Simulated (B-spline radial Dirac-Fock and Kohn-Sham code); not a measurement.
**How core holes in Bk⁺ decay**

System: the Bk⁺ ion in the configuration [Rn] 5f9 7s1.

Method: independent-particle radiative and Coulomb Auger rates from relativistic LDA hole-state orbitals, with Dirac-Fock energies. Computed with a radial B-spline solver.

Partial widths are in eV. Coster-Kronig decay leaves a hole in the same principal shell; its rates are the weakest part of the model, often 1.5 to 2.5 times too large and more for N holes. Holes without an open Auger channel, or with an unreliable SCF state, are not listed.

```tsv
hole	radiative	Auger	Coster-Kronig	total	fluorescence yield	lifetime (fs)
K	112	2.26	0	114	0.980	0.00575
L1	3.23	2.32	11.5	17.0	0.190	0.0387
L2	5.52	3.14	2.51	11.2	0.494	0.0589
L3	4.58	4.87	0	9.45	0.485	0.0697
M1	0.161	1.78	18.2	20.2	0.00797	0.0327
M2	0.171	1.87	13.5	15.6	0.0110	0.0422
M3	0.193	2.73	8.69	11.6	0.0166	0.0567
M4	0.260	3.77	0.387	4.42	0.0588	0.149
M5	0.239	4.06	0	4.30	0.0555	0.153
N1	0.0103	0.538	14.9	15.4	0.000667	0.0426
N2	0.0125	0.577	11.9	12.5	0.00101	0.0528
N3	0.00862	0.659	8.66	9.33	0.000925	0.0706
N4	0.00591	0.791	5.99	6.79	0.000870	0.0969
N5	0.00454	0.904	5.56	6.47	0.000702	0.102
N6	0.000199	0.583	0	0.583	0.000341	1.13
N7	0.000177	0.658	0	0.658	0.000269	1.00
```
